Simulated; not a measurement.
**Nudged elastic band run: C₃H₁₂AlNSi**

Input:

```yaml
crystal:
  periodic: [false, false, false]
  atoms:
    - { symbol: C, position_ang: [0.501635, 2.467947, -0.598186] }
    - { symbol: Al, position_ang: [0.930102, 0.851657, 0.325806] }
    - { symbol: "N", position_ang: [2.304847, 0.907065, 1.366831] }
    - { symbol: Si, position_ang: [-0.220604, -1.123734, 0.178427] }
    - { symbol: C, position_ang: [-0.467948, -1.700185, -1.595113] }
    - { symbol: C, position_ang: [-1.927121, -1.021653, 0.964947] }
    - { symbol: H, position_ang: [1.299295, 2.76688, -1.286811] }
    - { symbol: H, position_ang: [-0.413978, 2.386177, -1.191387] }
    - { symbol: H, position_ang: [0.359229, 3.305492, 0.092994] }
    - { symbol: H, position_ang: [2.903614, 1.733521, 1.529028] }
    - { symbol: H, position_ang: [2.670231, 0.122552, 1.930963] }
    - { symbol: H, position_ang: [0.463697, -2.206976, 0.857037] }
    - { symbol: H, position_ang: [0.487045, -1.878682, -2.099491] }
    - { symbol: H, position_ang: [-1.036505, -2.634548, -1.633874] }
    - { symbol: H, position_ang: [-1.016261, -0.960108, -2.186466] }
    - { symbol: H, position_ang: [-2.461536, -1.973124, 0.88133] }
    - { symbol: H, position_ang: [-1.866605, -0.774086, 2.029569] }
    - { symbol: H, position_ang: [-2.546736, -0.256793, 0.486196] }
basis:
  gaussian: { orbitals: STO-3G }
hamiltonian:
  xc: pbe0
  dispersion: d4
neb:
  order_check: false
  images: 7
  f_tol: 0.03
  max_iterations: 46
  final_atoms:
    - { symbol: C, position_ang: [0.4495164, 2.48592817, -0.52851189] }
    - { symbol: Al, position_ang: [0.91926256, 0.85887428, 0.35478074] }
    - { symbol: "N", position_ang: [2.33194675, 0.89780279, 1.34441845] }
    - { symbol: Si, position_ang: [-0.22818661, -1.11771606, 0.19586018] }
    - { symbol: C, position_ang: [-0.37894254, -1.73166745, -1.57621031] }
    - { symbol: C, position_ang: [-1.97450976, -1.00085636, 0.88664893] }
    - { symbol: H, position_ang: [0.79331901, 2.49283096, -1.56889078] }
    - { symbol: H, position_ang: [-0.63289931, 2.64551839, -0.56018921] }
    - { symbol: H, position_ang: [0.89004518, 3.36392684, -0.0460511] }
    - { symbol: H, position_ang: [2.93322231, 1.72389475, 1.49955052] }
    - { symbol: H, position_ang: [2.72078501, 0.10349148, 1.87884855] }
    - { symbol: H, position_ang: [0.41802205, -2.18611964, 0.9327151] }
    - { symbol: H, position_ang: [0.60235058, -1.91195883, -2.02650447] }
    - { symbol: H, position_ang: [-0.93778664, -2.67126264, -1.62556674] }
    - { symbol: H, position_ang: [-0.9010812, -1.00802097, -2.20989106] }
    - { symbol: H, position_ang: [-2.50657889, -1.95167927, 0.78439439] }
    - { symbol: H, position_ang: [-1.97157632, -0.74172402, 1.95008608] }
    - { symbol: H, position_ang: [-2.56450758, -0.23986041, 0.36631263] }
  initial_path:
    images:
      - { positions_ang: [[0.501635, 2.467947, -0.598186], [0.930102, 0.851657, 0.325806], [2.304847, 0.907065, 1.366831], [-0.220604, -1.123734, 0.178427], [-0.467948, -1.700185, -1.595113], [-1.927121, -1.021653, 0.964947], [1.299295, 2.76688, -1.286811], [-0.413978, 2.386177, -1.191387], [0.359229, 3.305492, 0.092994], [2.903614, 1.733521, 1.529028], [2.670231, 0.122552, 1.930963], [0.463697, -2.206976, 0.857037], [0.487045, -1.878682, -2.099491], [-1.036505, -2.634548, -1.633874], [-1.016261, -0.960108, -2.186466], [-2.461536, -1.973124, 0.88133], [-1.866605, -0.774086, 2.029569], [-2.546736, -0.256793, 0.486196]] }
      - { positions_ang: [[0.48209241, 2.46215326, -0.62965521], [0.95510009, 0.85638812, 0.29830942], [2.3888282, 0.91466256, 1.32004116], [-0.20296262, -1.11948539, 0.1688515], [-0.45055251, -1.69293182, -1.60888633], [-1.92398313, -0.96200829, 0.94004994], [1.2618902, 2.77598388, -1.33792723], [-0.49030516, 2.06995917, -0.94832681], [0.32572285, 3.31142171, 0.07821471], [2.8133755, 1.70906795, 1.64248657], [2.6972699, 0.09277861, 1.86558891], [0.46678738, -2.19415014, 0.87649981], [0.50434041, -1.86471273, -2.09466634], [-1.03373595, -2.62196227, -1.63968456], [-0.99041919, -0.94121035, -2.19246745], [-2.47316155, -1.90393815, 0.87233174], [-1.84920923, -0.69119407, 2.00227405], [-2.5186766, -0.18942005, 0.43876612]] }
      - { positions_ang: [[0.46254981, 2.45635952, -0.66112442], [0.98009818, 0.86111924, 0.27081284], [2.4728094, 0.92226012, 1.27325131], [-0.18532124, -1.11523679, 0.15927601], [-0.43315701, -1.68567865, -1.62265965], [-1.92084527, -0.90236358, 0.91515289], [1.2244854, 2.78508777, -1.38904345], [-0.56663233, 1.75374134, -0.70526661], [0.2922167, 3.31735141, 0.06343542], [2.723137, 1.68461491, 1.75594513], [2.72430879, 0.06300523, 1.80021482], [0.46987776, -2.18132428, 0.89596261], [0.52163583, -1.85074346, -2.08984169], [-1.03096689, -2.60937655, -1.64549512], [-0.96457737, -0.92231269, -2.19846891], [-2.48478709, -1.8347523, 0.86333349], [-1.83181346, -0.60830213, 1.97497909], [-2.4906172, -0.1220471, 0.39133624]] }
      - { positions_ang: [[0.44300722, 2.45056578, -0.69259363], [1.00509627, 0.86585036, 0.24331626], [2.5567906, 0.92985768, 1.22646147], [-0.16767986, -1.11098818, 0.14970051], [-0.41576152, -1.67842547, -1.63643298], [-1.9177074, -0.84271887, 0.89025583], [1.18708059, 2.79419165, -1.44015968], [-0.64295949, 1.43752351, -0.46220642], [0.25871055, 3.32328112, 0.04865613], [2.63289849, 1.66016186, 1.8694037], [2.75134769, 0.03323184, 1.73484073], [0.47296814, -2.16849842, 0.91542542], [0.53893124, -1.83677419, -2.08501703], [-1.02819784, -2.59679082, -1.65130568], [-0.93873556, -0.90341504, -2.20447036], [-2.49641264, -1.76556644, 0.85433523], [-1.81441769, -0.5254102, 1.94768414], [-2.46255781, -0.05467415, 0.34390637]] }
      - { positions_ang: [[0.42346462, 2.44477203, -0.72406284], [1.03009436, 0.87058147, 0.21581967], [2.6407718, 0.93745524, 1.17967163], [-0.15003847, -1.10673958, 0.14012501], [-0.39836602, -1.6711723, -1.6502063], [-1.91456954, -0.78307416, 0.86535877], [1.14967579, 2.80329554, -1.4912759], [-0.71928665, 1.12130568, -0.21914622], [0.2252044, 3.32921083, 0.03387684], [2.54265999, 1.63570881, 1.98286226], [2.77838658, 0.00345845, 1.66946663], [0.47605852, -2.15567256, 0.93488823], [0.55622665, -1.82280492, -2.08019237], [-1.02542879, -2.58420509, -1.65711625], [-0.91289375, -0.88451739, -2.21047182], [-2.50803819, -1.69638059, 0.84533698], [-1.79702191, -0.44251827, 1.92038918], [-2.43449841, 0.0126988, 0.29647649]] }
      - { positions_ang: [[0.42997757, 2.45506107, -0.6751751], [1.00238641, 0.86765467, 0.25055994], [2.56356554, 0.92754213, 1.22085833], [-0.16957551, -1.1094837, 0.15405881], [-0.39351015, -1.68629609, -1.63170731], [-1.92955459, -0.83751971, 0.87068131], [1.0605866, 2.72567939, -1.51067962], [-0.69768982, 1.50235886, -0.30440697], [0.39141459, 3.33788983, 0.01389486], [2.64030057, 1.6577553, 1.86203433], [2.76398619, 0.02846671, 1.72181211], [0.4615494, -2.16328433, 0.93434495], [0.56775763, -1.8450934, -2.0667704], [-1.00351825, -2.60596948, -1.64922887], [-0.90994061, -0.91539329, -2.21032663], [-2.50767336, -1.76020526, 0.83010133], [-1.84066052, -0.51731971, 1.92781341], [-2.4670007, -0.050441, 0.31393552]] }
      - { positions_ang: [[0.43649051, 2.4653501, -0.62628737], [0.97467846, 0.86472788, 0.28530021], [2.48635927, 0.91762902, 1.26204504], [-0.18911254, -1.11222782, 0.1679926], [-0.38865428, -1.70141988, -1.61320831], [-1.94453965, -0.89196526, 0.87600385], [0.9714974, 2.64806325, -1.53008334], [-0.67609298, 1.88341203, -0.38966772], [0.55762479, 3.34656883, -0.00608713], [2.73794115, 1.67980178, 1.74120639], [2.7495858, 0.05347497, 1.77415759], [0.44704029, -2.1708961, 0.93380166], [0.57928862, -1.86738188, -2.05334842], [-0.98160771, -2.62773387, -1.64134149], [-0.90698747, -0.94626918, -2.21018144], [-2.50730854, -1.82402993, 0.81486569], [-1.88429912, -0.59212114, 1.93523763], [-2.49950299, -0.11358081, 0.33139456]] }
      - { positions_ang: [[0.44300346, 2.47563913, -0.57739963], [0.94697051, 0.86180108, 0.32004047], [2.40915301, 0.9077159, 1.30323174], [-0.20864958, -1.11497194, 0.18192639], [-0.38379841, -1.71654367, -1.59470931], [-1.9595247, -0.94641081, 0.88132639], [0.88240821, 2.57044711, -1.54948706], [-0.65449615, 2.26446521, -0.47492846], [0.72383498, 3.35524784, -0.02606912], [2.83558173, 1.70184827, 1.62037845], [2.7351854, 0.07848323, 1.82650307], [0.43253117, -2.17850787, 0.93325838], [0.5908196, -1.88967036, -2.03992645], [-0.95969718, -2.64949825, -1.63345411], [-0.90403434, -0.97714508, -2.21003625], [-2.50694371, -1.8878546, 0.79963004], [-1.92793772, -0.66692258, 1.94266186], [-2.53200529, -0.17672061, 0.34885359]] }
      - { positions_ang: [[0.4495164, 2.48592817, -0.52851189], [0.91926256, 0.85887428, 0.35478074], [2.33194675, 0.89780279, 1.34441845], [-0.22818661, -1.11771606, 0.19586018], [-0.37894254, -1.73166745, -1.57621031], [-1.97450976, -1.00085636, 0.88664893], [0.79331901, 2.49283096, -1.56889078], [-0.63289931, 2.64551839, -0.56018921], [0.89004518, 3.36392684, -0.0460511], [2.93322231, 1.72389475, 1.49955052], [2.72078501, 0.10349148, 1.87884855], [0.41802205, -2.18611964, 0.9327151], [0.60235058, -1.91195883, -2.02650447], [-0.93778664, -2.67126264, -1.62556674], [-0.9010812, -1.00802097, -2.20989106], [-2.50657889, -1.95167927, 0.78439439], [-1.97157632, -0.74172402, 1.95008608], [-2.56450758, -0.23986041, 0.36631263]] }
```

Run as:

```bash
$ dft run input.yaml --threads 1 --pin off --max-ram 2048MiB --backend cpu --events-out ev --progress --plain --runs-dir out
```

Output, in part (warnings, iteration lines, the closing report on the highest movable image, with atoms numbered from 0):

```
NEB end point (image 0): max|allowed force component| = 5.593e-3 eV/Å (the criterion of neb.relax_end_points is 1.000e-2)
NEB end point (image 8): max|allowed force component| = 9.525e-3 eV/Å (the criterion of neb.relax_end_points is 1.000e-2)
NEB iter   1: max|band force component| = 6.051e0 eV/Å  barrier→ = 6.9141 eV  barrier← = 6.9182 eV  Δτ_max = 0.2000 Å  (205 SCF iters)
NEB iter   2: max|band force component| = 4.734e0 eV/Å  barrier→ = 5.0600 eV  barrier← = 5.0641 eV  Δτ_max = 0.2000 Å  (167 SCF iters)
NEB iter   3: max|band force component| = 4.429e0 eV/Å  barrier→ = 3.4201 eV  barrier← = 3.4243 eV  Δτ_max = 0.2000 Å  (168 SCF iters)
NEB iter   4: max|band force component| = 3.452e0 eV/Å  barrier→ = 1.6897 eV  barrier← = 1.6938 eV  Δτ_max = 0.2000 Å  (168 SCF iters)
NEB iter   5: max|band force component| = 8.625e0 eV/Å  barrier→ = 1.6154 eV  barrier← = 1.6195 eV  Δτ_max = 0.0994 Å  (168 SCF iters)
NEB iter   6: max|band force component| = 1.336e0 eV/Å  barrier→ = 0.7343 eV  barrier← = 0.7385 eV  Δτ_max = 0.1969 Å  (166 SCF iters)
NEB iter   7: max|band force component| = 6.374e-1 eV/Å  barrier→ = 0.3564 eV  barrier← = 0.3605 eV  Δτ_max = 0.2000 Å  (169 SCF iters)
NEB iter   8: max|band force component| = 4.225e-1 eV/Å  barrier→ = 0.1859 eV  barrier← = 0.1900 eV  CI = image 4  Δτ_max = 0.2000 Å  (164 SCF iters)
NEB iter   9: max|band force component| = 3.302e-1 eV/Å  barrier→ = 0.1113 eV  barrier← = 0.1155 eV  CI = image 4  Δτ_max = 0.2000 Å  (166 SCF iters)
NEB iter  10: max|band force component| = 2.834e-1 eV/Å  barrier→ = 0.0568 eV  barrier← = 0.0609 eV  CI = image 4  Δτ_max = 0.1595 Å  (168 SCF iters)
NEB iter  11: max|band force component| = 3.280e-1 eV/Å  barrier→ = 0.0331 eV  barrier← = 0.0372 eV  CI = image 4  Δτ_max = 0.2000 Å  (169 SCF iters)
NEB iter  12: max|band force component| = 3.544e-1 eV/Å  barrier→ = 0.0046 eV  barrier← = 0.0087 eV  CI = image 4  Δτ_max = 0.1048 Å  (169 SCF iters)
NEB iter  13: max|band force component| = 1.705e-1 eV/Å  barrier→ = 0.0018 eV  barrier← = 0.0060 eV  CI = image 4  Δτ_max = 0.0775 Å  (172 SCF iters)
NEB iter  14: max|band force component| = 1.173e-1 eV/Å  barrier→ = -0.0002 eV  barrier← = 0.0040 eV  CI = image 4  Δτ_max = 0.0490 Å  (166 SCF iters)
NEB iter  15: max|band force component| = 3.150e-2 eV/Å  barrier→ = -0.0004 eV  barrier← = 0.0037 eV  CI = image 4  Δτ_max = 0.0267 Å  (163 SCF iters)
NEB iter  16: max|band force component| = 7.943e-2 eV/Å  barrier→ = -0.0005 eV  barrier← = 0.0036 eV  CI = image 1  Δτ_max = 0.0134 Å  (155 SCF iters)
NEB iter  17: max|band force component| = 5.816e-2 eV/Å  barrier→ = -0.0004 eV  barrier← = 0.0037 eV  CI = image 4  Δτ_max = 0.0200 Å  (131 SCF iters)
NEB iter  18: max|band force component| = 6.999e-2 eV/Å  barrier→ = -0.0005 eV  barrier← = 0.0036 eV  CI = image 1  Δτ_max = 0.0268 Å  (140 SCF iters)
NEB iter  19: max|band force component| = 1.105e-1 eV/Å  barrier→ = -0.0003 eV  barrier← = 0.0038 eV  CI = image 4  Δτ_max = 0.0265 Å  (152 SCF iters)
NEB iter  20: max|band force component| = 6.801e-2 eV/Å  barrier→ = -0.0005 eV  barrier← = 0.0036 eV  CI = image 1  Δτ_max = 0.0535 Å  (155 SCF iters)
NEB iter  21: max|band force component| = 4.168e-2 eV/Å  barrier→ = -0.0004 eV  barrier← = 0.0038 eV  CI = image 1  Δτ_max = 0.1067 Å  (164 SCF iters)
NEB iter  22: max|band force component| = 2.732e-1 eV/Å  barrier→ = -0.0001 eV  barrier← = 0.0041 eV  CI = image 4  Δτ_max = 0.0535 Å  (166 SCF iters)
NEB iter  23: max|band force component| = 3.869e-2 eV/Å  barrier→ = -0.0004 eV  barrier← = 0.0038 eV  CI = image 1  Δτ_max = 0.1053 Å  (165 SCF iters)
NEB iter  24: max|band force component| = 3.277e-2 eV/Å  barrier→ = -0.0003 eV  barrier← = 0.0039 eV  CI = image 1  Δτ_max = 0.0531 Å  (171 SCF iters)
NEB iter  25: max|band force component| = 4.374e-2 eV/Å  barrier→ = -0.0002 eV  barrier← = 0.0039 eV  CI = image 1  Δτ_max = 0.0244 Å  (156 SCF iters)
NEB iter  26: max|band force component| = 3.530e-2 eV/Å  barrier→ = -0.0002 eV  barrier← = 0.0039 eV  CI = image 1  Δτ_max = 0.0228 Å  (155 SCF iters)
NEB iter  27: max|band force component| = 3.140e-2 eV/Å  barrier→ = -0.0002 eV  barrier← = 0.0039 eV  CI = image 1  Δτ_max = 0.0227 Å  (146 SCF iters)
NEB iter  28: max|band force component| = 2.346e-2 eV/Å  barrier→ = -0.0002 eV  barrier← = 0.0040 eV  CI = image 1  Δτ_max = 0.0000 Å  (294 SCF iters)
Total energy: -19033.90890087 eV, -699.4832504601 hartree
Atom 0 at     0.498592     2.469404    -0.591661 Å, force     0.000181    -0.001452     0.003138 eV/Å
Atom 1 at     0.925870     0.853699     0.333711 Å, force     0.001113     0.001505    -0.000884 eV/Å
Atom 2 at     2.302579     0.908225     1.372094 Å, force    -0.001736    -0.001896     0.000296 eV/Å
Atom 3 at    -0.221866    -1.123262     0.179877 Å, force    -0.000192    -0.000269    -0.000279 eV/Å
Atom 4 at    -0.458440    -1.692933    -1.597401 Å, force     0.000108     0.000098    -0.000018 eV/Å
Atom 5 at    -1.932642    -1.030229     0.958228 Å, force     0.000225     0.000057    -0.000105 eV/Å
Atom 6 at     1.268995     2.731161    -1.325003 Å, force    -0.000811    -0.000241    -0.001089 eV/Å
Atom 7 at    -0.447896     2.407362    -1.136828 Å, force    -0.000285     0.000724     0.000168 eV/Å
Atom 8 at     0.418213     3.321811     0.091116 Å, force     0.000804     0.000266    -0.001123 eV/Å
Atom 9 at     2.903029     1.733870     1.532611 Å, force    -0.000098     0.000784    -0.000464 eV/Å
Atom 10 at     2.667866     0.123225     1.935719 Å, force     0.000776     0.000487     0.000378 eV/Å
Atom 11 at     0.462333    -2.207304     0.857226 Å, force    -0.000107     0.000095     0.000078 eV/Å
Atom 12 at     0.499892    -1.866948    -2.097032 Å, force     0.000135    -0.000017     0.000103 eV/Å
Atom 13 at    -1.024605    -2.628470    -1.643382 Å, force    -0.000099    -0.000108     0.000030 eV/Å
Atom 14 at    -1.005016    -0.951557    -2.188735 Å, force     0.000106    -0.000004    -0.000060 eV/Å
Atom 15 at    -2.464810    -1.981817     0.862530 Å, force     0.000069     0.000010    -0.000104 eV/Å
Atom 16 at    -1.878674    -0.792784     2.025503 Å, force    -0.000180    -0.000038    -0.000033 eV/Å
Atom 17 at    -2.551018    -0.262051     0.483228 Å, force    -0.000008    -0.000003    -0.000034 eV/Å
Dipole moment:     0.234171     0.124374     0.131807 e Å
```

The forces met the threshold. The highest image is an end point: on this band no image between the ends rises above it. Limits of this set-up: minimal basis.

Final band:

```tsv
image	path coordinate (Å)	energy (eV)
0	0.00	0.000
1	0.12	0.000
2	0.33	-0.001
3	0.55	-0.001
4	0.76	-0.002
5	0.98	-0.002
6	1.19	-0.003
7	1.41	-0.004
8	1.62	-0.004
```

The run took 11 min on 1 thread of Intel(R) Xeon(R) Platinum 8488C (Sapphire Rapids) (shared host), peak memory 0.23 GiB.
